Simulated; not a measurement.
Reactions of C₃H₈SSi (`C=CS[SiH2]C`).

Computed with an electronic-structure code on PBE0-D4/def2-TZVP structures; ΔE is electronic, products minus reactants. CBS: MP2 limit from def2 TZ/QZ plus the TZ coupled-cluster correction, frozen cores. This one scheme is used for every species, atoms too. No spin–orbit coupling; open shells (•) take unrestricted orbitals. Spin–orbit coupling would lower the free atoms: a little for C, S, Si. Bonds to Ti are less sure, by a few kJ/mol each and by 10 to 20 or more in all where they break to atoms, as the def2 sets lack core-valence functions. Scalar relativity is left out up to krypton. One conformer a species, not always the lowest.

| reaction | CCSD(T)/CBS(def2) (kJ/mol) |
| --- | --- |
| `C=CS[SiH2]C` → `C=CS[SiH3]` + `[CH2]` (triplet) | 482 |
| `C=CS[SiH2]C` → `C=CSC[SiH3]` | ? |
| `C=CS[SiH2]C` + NH₃ → `C[SiH2]N` + `C=CS` | 16 |
| `C=CS[SiH2]C` + CH₃OH → `CO[SiH2]C` + `C=CS` | -32 |
| `C=CS[SiH2]C` → `C[SiH2]CC=S` | ? |
| `C=CS[SiH2]C` + `[SH][Ti]([Cl])([Cl])[Cl]` → `C[SiH2][S][Ti]([Cl])([Cl])[Cl]` + `C=CS` | -25 |
| `C=CS[SiH2]C` + NH₃ → `C=CS[SiH2]N` + CH₄ | -60 |
| `C=CS[SiH2]C` → `C=CS` + `C[SiH]` | 295 |
| `C=CS[SiH2]C` → `C=CCS[SiH3]` | ? |
| `C=CS[SiH2]C` → 3 C• + 8 H• + S• + Si• | 4819 |

Question: Fill in the missing values. (Estimate.)

Answer: the program gave: `C=CS[SiH2]C` → `C=CSC[SiH3]`: +109.9 kJ/mol; `C=CS[SiH2]C` → `C[SiH2]CC=S`: +44.5 kJ/mol; `C=CS[SiH2]C` → `C=CCS[SiH3]`: +41.8 kJ/mol.

Largest T1 diagnostic: 0.026, for `[SH][Ti]([Cl])([Cl])[Cl]`, so its coupled-cluster energy is less sure.

Wall-clock times of runs on species here (3 to 13 atoms): PBE0-D4/def2-TZVP relaxation (16 runs), 0.85 s to 1.8 min each on 2 to 4 threads, plus one NVIDIA H100 GPU for one of the runs; PBE0-D4/def2-TZVP vibrational analysis (14 runs), 1.7 s to 3.7 min each on 2 to 4 threads, plus one NVIDIA H100 GPU for one of the runs. They ran on various AMD EPYC, Arm Neoverse and Intel Xeon processors (where recorded). Some hosts and some GPUs were shared, and the program was a development build.
